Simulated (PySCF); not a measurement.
# Name the molecule from its bond curve

A diatomic of charge 0 contains Pa. Its triplet curve at PBE0 in a double-zeta basis (spin-free X2C with a Gaussian nucleus, PySCF), in eV from the separated fragments:

```json
{"R (Å)": "1.761", "E (eV)": "-5.564"}
{"R (Å)": "1.843", "E (eV)": "-6.318"}
{"R (Å)": "1.925", "E (eV)": "-6.731"}
{"R (Å)": "1.987", "E (eV)": "-6.876"}
{"R (Å)": "2.048", "E (eV)": "-6.915"}
{"R (Å)": "2.109", "E (eV)": "-6.874"}
{"R (Å)": "2.191", "E (eV)": "-6.727"}
{"R (Å)": "2.294", "E (eV)": "-6.445"}
{"R (Å)": "2.417", "E (eV)": "-6.029"}
{"R (Å)": "2.580", "E (eV)": "-5.423"}
```

The fit gives ωe = 579 cm⁻¹ and the rotational constant Bₑ = 0.2298 cm⁻¹.

**Question.** Which atom is the partner?

**Answer.** The minimum lies at 2.044 Å, so the reduced mass is 16.8576 u Å² cm⁻¹/(Bₑ·Re²) = 17.56 u. With Pa at 231.04 u the partner weighs about 19.0 u: F. The molecule is PaF.

These are scalar-relativistic numbers at best; spin–orbit coupling would shift them, the dissociation energy most. The state is the lowest single determinant that the PBE0 search found; with open d or f shells the true ground state can be another one.
